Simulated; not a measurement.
# A rate constant, worked out

An elementary step of CH6O2SSi, singlet (CH₆O₂SSi ([CH3][Si]([OH])([OH])[SH]) → SiH₂SO₂ ([OH][Si]([OH])[S]) + CH₄; Si–C, S–H broken or loosened, C–H formed or tightened). The start structure is the reactant molecule, and the electronic barrier above it is 2.288 eV by CCSD(T) at an estimated basis limit (MP2 extrapolated from triple and quadruple zeta, plus CCSD(T) − MP2 in triple zeta). Program: an electronic-structure code. Basis: def2-TZVPP and def2-QZVPP. Cores are frozen in the correlated methods. Extrapolation: Hartree–Fock as exp(−7.88 √X), correlation as X^−2.97. Harmonic wavenumbers at PBE0-D4/def2-TZVP, in cm⁻¹:

Start: 137, 154, 182, 210, 247, 253, 264, 307, 354, 489, 684, 738, 773, 788, 816, 852, 921, 976, 1283, 1444, 1446, 2714, 3056, 3141, 3148, 3917, 3928.

Saddle: 1220i, 106, 164, 247, 257, 266, 313, 359, 369, 443, 553, 653, 813, 821, 861, 928, 980, 1059, 1229, 1425, 1434, 1729, 3046, 3118, 3188, 3902, 3904.

(1) Work out the transition-state-theory rate constant at 700 K from these numbers alone (harmonic vibrations; rotation, path degeneracy and anharmonicity left out), and the Wigner tunnelling factor. Use 1 cm⁻¹ = 1.2398 × 10⁻⁴ eV and k_B = 8.617 × 10⁻⁵ eV/K.

T1 diagnostic: at most 0.013.

## Answers

(1) Zero-point energies, half the sums: start 33222/2 cm⁻¹ = 2.0595 eV; saddle, real modes only, 32167/2 cm⁻¹ = 1.9941 eV.
Barrier with zero-point energy: 2.288 + 1.9941 − 2.0595 = 2.2226 eV.
k_BT = 0.06032 eV, so the barrier is 36.85 k_BT.
Vibrational partition functions from the zero-point level, ln q = −Σ ln(1 − exp(−hν/k_BT)): start 11.363, saddle 10.042.
k = (k_BT/h) exp(ln q‡ − ln q) exp(−E0/k_BT), with log₁₀(k_BT/h in s⁻¹) = 13.16: log₁₀ k = 13.16 + (-1.321 − 36.85)/2.3026 = -3.42, so k ≈ 4 × 10^(-4) s⁻¹.
Wigner factor: 1 + (hν‡/k_BT)²/24 = 1 + (2.51)²/24 = 1.26. A change of 1 kcal/mol (0.043 eV) in the barrier would change k by a factor of 2.1 at this temperature.

Labels in which every atom is bracketed show which atoms are joined, not bond orders.

For scale, one of the runs: CCSD(T)/def2-TZVPP, 261 basis functions, launched by `dft run in.yaml --threads 8 --pin off --events-out ev --progress --plain --max-ram 19148MiB`. Hardware: 8 CPU threads of an Intel Xeon Platinum 8488C, shared host. Wall time 78 s; peak host memory 6.2 GiB.
